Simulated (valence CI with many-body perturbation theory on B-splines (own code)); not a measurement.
Ir6+: what the settings do

Computed by configuration interaction combined with many-body perturbation theory (CI+MBPT): three valence electrons over a frozen Dirac-Fock core [Xe] 4f14, a basis of 6 s, 6 p, 5 d, 5 f, 1 g functions for each j, with the one-electron correlation potential Σ1 (screened to all orders), the two-electron term Σ2, the three-electron term Σ3, Breit, model QED; selected single and double excitations, second order for the rest, scaled by the run's own slope (own B-spline code, finite nucleus).

No measured spectrum was set against this ion. As an estimate, terms of the open shell hold to 2 to 4 % of their energy, and close levels can change places; different configurations can be misplaced against each other by 1,000 to 8,000 cm⁻¹. Only levels of the ground parity were solved; by the run's estimate the other parity begins above the list, which can be wrong where configurations are misplaced.

The reference run has the lowest level 5d3 4F_3/2 and an ionisation energy of 89.4328 eV. Its largest variational space holds 4195 state functions.

Names give the largest LS component (configuration and term), which can be under half, so a name can repeat, a term be missing and a line seem to break the LS rules; names also repeat where a configuration has a term twice. Letters in brackets count levels of one name in rising energy.

Changed runs:
A. lowest core n in screening and Σ2 4 → 2
B. core polarisation of operators on → off
C. Breit term on → off; QED terms on → off
D. logarithmic knot step 0.27 → 0.8 (bad on purpose)

Excitation energies of the reference run in cm⁻¹, and shifts in cm⁻¹:

| Level | Reference | A | B | C | D |
| --- | --- | --- | --- | --- | --- |
| 5d3 4F_5/2 | 7973 | +2.7 | 0 | +174 | -80 |
| 5d3 4F_7/2 | 14029 | +3.5 | 0 | +253 | -95 |
| 5d3 4P_3/2 | 17183 | -0.2 | 0 | +111 | +123 |
| 5d3 4F_9/2 | 17635 | +2.6 | 0 | +245 | -72 |
| 5d3 4P_1/2 | 19948 | -0.2 | 0 | +155 | +89 |
| 5d3 2G_7/2 | 27412 | +3.8 | 0 | +313 | -57 |
| 5d3 2H_9/2 | 28556 | +3.6 | 0 | +359 | -87 |
| 5d3 4P_5/2 | 29580 | +1.6 | 0 | +302 | -55 |
| 5d3 2D_3/2 [a] | 33559 | +4.0 | 0 | +343 | -0.1 |
| 5d3 2P_1/2 | 35051 | +3.9 | 0 | +356 | +262 |
| 5d3 2H_11/2 | 37801 | +2.6 | 0 | +401 | -66 |
| 5d3 2D_5/2 [a] | 41286 | +4.0 | 0 | +395 | -16 |
| Ionisation energy (eV) | 89.4328 | -0.0039 | 0 | +0.0056 | +1.0513 |

No effect on these energies: B.

Cost: 5 timed runs behind this took 22 to 74 s of wall time each (median 40 s), on one thread of Intel Xeon 6975P-C (Granite Rapids). The hosts were shared with other jobs, which can slow a run.
